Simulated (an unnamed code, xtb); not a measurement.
PBE-D3(BJ) against B3LYP (VWN5)-D3(BJ) for H6Si3, multiplicity 1. Each level is taken at its own relaxed geometries (xtb for GFN2-xTB; the unnamed code for the rest; where no basis is named, def2-TZVP; correlated levels with the program's default frozen cores; DFT functionals carry a dispersion term only where D3 is named).

The structure compared is the lowest at B3LYP (VWN5)-D3(BJ) among those that both levels reach and that pass the checks made (modes over 15 cm⁻¹, clear bonding, no singlet with degenerate open orbitals and, where defined, T1 under 0.022 for singlets or 0.03 for open shells and <S²> within 0.1 of the pure value). Its geometry at PBE-D3(BJ):

```xyz
9

Si     1.2203    -0.5621     0.1446
Si    -0.1184     1.3428    -0.0948
Si    -1.1019    -0.7806    -0.0498
H      2.0764    -0.9831    -1.0046
H      1.8547    -0.8279     1.4704
H     -0.3016     2.2404     1.0848
H     -0.0798     2.0853    -1.3902
H     -1.6640    -1.3350    -1.3177
H     -1.8858    -1.1798     1.1573
```
Charge 0, spin multiplicity 1.

| quantity | GFN2-xTB | PBE-D3(BJ) | B3LYP (VWN5)-D3(BJ) | MP2 |
|---|---|---|---|---|
| [SiH2]=[SiH][SiH3] (C1) above [SiH2]1[SiH2][SiH2]1 (D3h) (kcal/mol) | - | 11.4 | ? | - |
| [SiH3][Si][SiH3] (C2) above [SiH2]1[SiH2][SiH2]1 (D3h) (kcal/mol) | - | 21.1 | ? | - |
| mean Si–H bond (Å) | 1.466 | 1.494 | ? | 1.476 |
| mean Si–Si bond (Å) | 2.341 | 2.341 | ? | 2.338 |
| highest mode (cm⁻¹) | 2201 | 2189 | ? | 2318 |
| harmonic zero-point energy (kcal/mol) | 28.75 | 29.75 | ? | 31.63 |

Estimate the withheld B3LYP (VWN5)-D3(BJ) values from the levels shown.


- [SiH2]=[SiH][SiH3] (C1) above [SiH2]1[SiH2][SiH2]1 (D3h) (kcal/mol), B3LYP (VWN5)-D3(BJ): 8.4
- [SiH3][Si][SiH3] (C2) above [SiH2]1[SiH2][SiH2]1 (D3h) (kcal/mol), B3LYP (VWN5)-D3(BJ): 16.4
- mean Si–H bond (Å), B3LYP (VWN5)-D3(BJ): 1.480
- mean Si–Si bond (Å), B3LYP (VWN5)-D3(BJ): 2.338
- highest mode (cm⁻¹), B3LYP (VWN5)-D3(BJ): 2249
- harmonic zero-point energy (kcal/mol), B3LYP (VWN5)-D3(BJ): 30.92

PBE-D3(BJ) − B3LYP (VWN5)-D3(BJ): [SiH2]=[SiH][SiH3] (C1) above [SiH2]1[SiH2][SiH2]1 (D3h) (kcal/mol) +3.0; [SiH3][Si][SiH3] (C2) above [SiH2]1[SiH2][SiH2]1 (D3h) (kcal/mol) +4.7; mean Si–H bond (Å) +0.014; mean Si–Si bond (Å) +0.002; highest mode (cm⁻¹) -60; harmonic zero-point energy (kcal/mol) -1.17.

A dash: that level gave no like point that passes the checks.

From some starts the two end differently, for example:
- [SiH][SiH2][SiH3]: PBE-D3(BJ) gives formed Si–H, Si–Si (bonds: 7 H–Si, 3 Si–Si) (Cs minimum); B3LYP (VWN5)-D3(BJ) gives formed Si–H (bonds: 7 H–Si, 2 Si–Si) (C1 minimum, +11.3 kcal/mol above the structure compared).

Energy differences are electronic, without zero-point terms. The ab initio and DFT runs are restricted. MP2 started from a stationary point reached with B3LYP (VWN5)-D3(BJ)/def2-TZVP. Only some starts were tried; other isomers or loose complexes may lie lower. Modes are matched by rank, not by symmetry. 

B3LYP (VWN5)-D3(BJ) is itself an approximate functional, so these are differences between two approximations. Differences are taken before rounding.
Bonds are judged by distance (1.2 times the sum of covalent radii, 1.32 for bridging hydrogen, 1.5 where pieces are held stiffly; atoms across a flat four-ring of two O, N, S or halogen bridges, and doubly bridged s-block atoms, are not joined).
